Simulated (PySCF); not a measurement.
The vertical singlet excitations below were computed for one of the candidates. Method used: TDDFT wB97X-D/def2-SVPD, vertical, gas phase, core orbitals frozen in the response in PySCF. Geometries: PBE0-D3(BJ)/def2-SVP, one conformer each. Relativistic effects are left out although some hold elements past zinc.

| state | λ (nm) | f |
| --- | --- | --- |
| S1 | 208.4 | 0.026 |
| S2 | 186.0 | 0.068 |
| S3 | 180.0 | 0.195 |
| S4 | 178.5 | 0.043 |
| S5 | 171.3 | 0.151 |
| S6 | 170.1 | 0.0050 |
| S7 | 169.2 | 0.014 |
| S8 | 165.5 | 0.020 |
| S9 | 164.1 | 0.020 |
| S10 | 161.9 | 0.0037 |

Orbital energies (eV): HOMO-3 -10.99, HOMO-2 -10.45, HOMO-1 -10.18, HOMO -9.25, LUMO 1.13, LUMO+1 1.56, LUMO+2 1.68.

Question: Which structure fits? All have the formula CH10GeOSi2.
A. `[SiH3][CH2][GeH2][O][SiH3]`
B. `[SiH3]O[SiH2][CH2][GeH3]`
C. `[GeH2]([O]C)[SiH2][SiH3]`

Answer: C. Its S1, at 5.95 eV, is the lowest among the candidates; the nearest of the others has S1 at 7.03 eV. S1 is HOMO→LUMO (78%), HOMO→LUMO+1 (10%). Löwdin shares by element: HOMO oxygen 35%, silicon 24%, germanium 16% (atoms not listed hold the other 24%); LUMO silicon 36%, germanium 26%, hydrogen 8% or more (atoms not listed hold the other 31%). At the same level the other candidates give, for their lowest levels:
- `[SiH3][CH2][GeH2][O][SiH3]`: 176 nm (f 0.001); 169 nm (f 0.000); 158 nm (f 0.026); 155 nm (f 0.024); 151 nm (f 0.029); T1 6.75 eV; HOMO -10.10, LUMO 1.53 eV
- `[SiH3]O[SiH2][CH2][GeH3]`: 167 nm (f 0.002); 166 nm (f 0.009); 155 nm (f 0.014); 153 nm (f 0.022); 150 nm (f 0.010); T1 7.13 eV; HOMO -10.20, LUMO 1.60 eV

Shape of the structure used: `[CH3:1][O:2][GeH2:3][SiH2:4][SiH3:5]`: C1–O2–Ge3–Si4 64°, O2–Ge3–Si4–Si5 -55°.
Triplets come from the Tamm–Dancoff approximation.

Without π bonds the low states are Rydberg-like; a valence basis with one diffuse set may place them up to an eV too high.

Cost: 3 timed runs behind this (TDDFT wB97X-D/def2-SVPD; inputs of 15 atoms) took 3.2 to 4.6 min of wall time each, on one thread of various Arm Neoverse processors. The hosts were shared with other jobs.
